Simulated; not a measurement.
```yaml
crystal:
  periodic: [false, false, false]
  atoms:
    - {symbol: Sn, position_ang: [-5.328175, 2.206817, 0.356842]}
    - {symbol: Sn, position_ang: [1.319157, -4.418616, 0.344343]}
    - {symbol: Sn, position_ang: [-1.951818, -1.093746, 0.509434]}
    - {symbol: Sn, position_ang: [1.334916, 2.206788, 0.577542]}
    - {symbol: Sn, position_ang: [-1.991012, 5.527404, 0.374186]}
    - {symbol: Sn, position_ang: [4.677128, -1.164044, 0.440127]}
    - {symbol: Sn, position_ang: [-3.720590, 0.405217, -1.086673]}
    - {symbol: Sn, position_ang: [-3.884926, 4.085691, 1.870063]}
    - {symbol: Sn, position_ang: [-0.443521, -2.804340, -1.141428]}
    - {symbol: Sn, position_ang: [3.136044, -2.980096, 1.935865]}
    - {symbol: Sn, position_ang: [-0.170953, 3.931132, -1.059757]}
    - {symbol: Sn, position_ang: [3.136840, 0.712761, -0.985723]}
    - {symbol: Sn, position_ang: [-0.357146, 0.572100, 2.120535]}
    - {symbol: C, position_ang: [5.933692, -2.287861, -0.953742]}
    - {symbol: C, position_ang: [-1.804430, -4.025567, -2.341850]}
    - {symbol: H, position_ang: [-6.371746, 3.058751, -0.740935]}
    - {symbol: H, position_ang: [-6.356389, 1.297761, 1.421806]}
    - {symbol: H, position_ang: [2.222691, -5.436827, -0.739932]}
    - {symbol: H, position_ang: [0.386644, -5.485963, 1.350645]}
    - {symbol: H, position_ang: [-2.930232, -2.072132, 1.569926]}
    - {symbol: H, position_ang: [2.260748, 3.196156, 1.672613]}
    - {symbol: H, position_ang: [-2.835585, 6.571621, -0.728686]}
    - {symbol: H, position_ang: [-1.093996, 6.555650, 1.449278]}
    - {symbol: H, position_ang: [6.569463, -2.993232, -0.384846]}
    - {symbol: H, position_ang: [5.293562, -2.853261, -1.657063]}
    - {symbol: H, position_ang: [6.575552, -1.587052, -1.520888]}
    - {symbol: H, position_ang: [5.720844, -0.285756, 1.523173]}
    - {symbol: H, position_ang: [-4.748196, -0.689945, -1.965979]}
    - {symbol: H, position_ang: [-2.805919, 1.283175, -2.271952]}
    - {symbol: H, position_ang: [-5.005183, 5.208850, 2.581235]}
    - {symbol: H, position_ang: [-3.082475, 3.270399, 3.173283]}
    - {symbol: H, position_ang: [-2.476104, -3.360302, -2.917849]}
    - {symbol: H, position_ang: [-1.216904, -4.652633, -3.039433]}
    - {symbol: H, position_ang: [-2.406789, -4.673984, -1.678430]}
    - {symbol: H, position_ang: [0.486874, -1.810802, -2.225379]}
    - {symbol: H, position_ang: [2.264055, -2.157575, 3.189085]}
    - {symbol: H, position_ang: [4.202714, -4.110167, 2.718526]}
    - {symbol: H, position_ang: [-1.038808, 2.982026, -2.224685]}
    - {symbol: H, position_ang: [0.905603, 4.964591, -1.951367]}
    - {symbol: H, position_ang: [2.231631, -0.097038, -2.226494]}
    - {symbol: H, position_ang: [4.199081, 1.826266, -1.798501]}
    - {symbol: H, position_ang: [-1.378020, 1.574462, 3.106381]}
    - {symbol: H, position_ang: [0.597978, -0.406882, 3.190903]}
basis:
  gaussian: {orbitals: def2-SVP, fitting: {mean_field: def2-universal-jkfit}}
hamiltonian: {xc: {name: r2SCANh}}
scf: {omitted_lower_state_checks: [starts]}
```

```sh
$ dft run in.yaml --threads 2 --pin off --events-out ev --progress --plain --max-ram 22528MiB --backend cuda --devices 0, --max-vram 18GiB
```

Output, abridged:

```
Functional definition: r2SCANh
3488 factors; integrals over basis functions are off by at most 3.4e-1 eV
mean field evaluation 1: about -78352.0607 eV, gradient 6.6e1 eV
mean field evaluation 2: about -78334.7541 eV, gradient 9.3e1 eV
mean field evaluation 4: about -78363.2449 eV, gradient 7.5e0 eV
mean field evaluation 8: about -78363.4871 eV, gradient 5.7e-1 eV
mean field evaluation 16: about -78363.4882 eV, gradient 1.1e-4 eV
mean field -78363.48823973 eV, -2879.8050761299 hartree, gradient 2.6e-5 eV, S^2 0.000000; 0 other end points of the search recorded, 0 dependent functions left out
reference -78363.48827105 eV, -2879.8050772811 hartree; 163, 163 occupied and 343, 343 virtual orbitals, 3488 factors
Total energy: -78363.48827105 eV, -2879.8050772811 hartree
Checks for a lower state left out: starts
```

It took 6 s on 2 threads of AMD EPYC 7R13 on a shared host and a share (18 GiB) of an NVIDIA H100 80GB HBM3.

In the def2 sets Sn takes a core potential; there is no spin–orbit coupling.
